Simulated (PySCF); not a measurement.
C2H5FO2Si, SMILES [SiH3]C1(F)OCO1.

Coordinates come from a PBE0-D3(BJ)/def2-SVP optimisation. This is a generated structure with no PubChem entry under its InChIKey; it may be hypothetical.

Calculation: PBE0-D3(BJ)/def2-SVP (PySCF).

Frequencies are harmonic and unscaled.

Computed vibrational spectrum:
```
mode  ν (cm⁻¹)  IR (km/mol)  moving atoms (share of kinetic energy)
----  --------  -----------  --------------------------------------
1          131          2.4                 C 38 %, H 33 %, Si 14 %
2          146          0.1                                  H 86 %
3          215          0.0                   O 57 %, H 28 %, C 8 %
4          236          2.1          F 45 %, O 22 %, H 17 %, C 10 %
5          413         19.1          Si 54 %, O 23 %, F 12 %, H 9 %
6          456          1.8          O 43 %, F 31 %, H 14 %, C 10 %
7          592         11.4          H 39 %, F 24 %, O 19 %, C 11 %
8          633         50.5                 H 67 %, O 17 %, Si 12 %
9          654         39.1                 H 44 %, F 33 %, Si 10 %
10         896        277.6                          H 89 %, Si 8 %
11         934         25.5                                  H 96 %
12         937         33.6                                  H 96 %
13         981         25.6                          O 81 %, C 15 %
14        1029          3.1                          C 50 %, O 43 %
15        1083         89.8                  C 49 %, O 30 %, H 21 %
16        1111          0.1                                  H 91 %
17        1112        217.8          C 52 %, H 19 %, O 16 %, F 13 %
18        1155        146.3                  C 45 %, O 30 %, H 23 %
19        1180         99.7            C 51 %, H 31 %, O 9 %, F 9 %
20        1239        130.9                          C 80 %, O 13 %
21        1402         15.8                          H 67 %, C 27 %
22        1548          2.6                          H 89 %, C 11 %
23        2252         35.2                                  H 99 %
24        2265         96.8                                  H 96 %
25        2269         87.5                                  H 96 %
26        3042         88.8                                  H 95 %
27        3110         37.5                          H 89 %, C 11 %
```
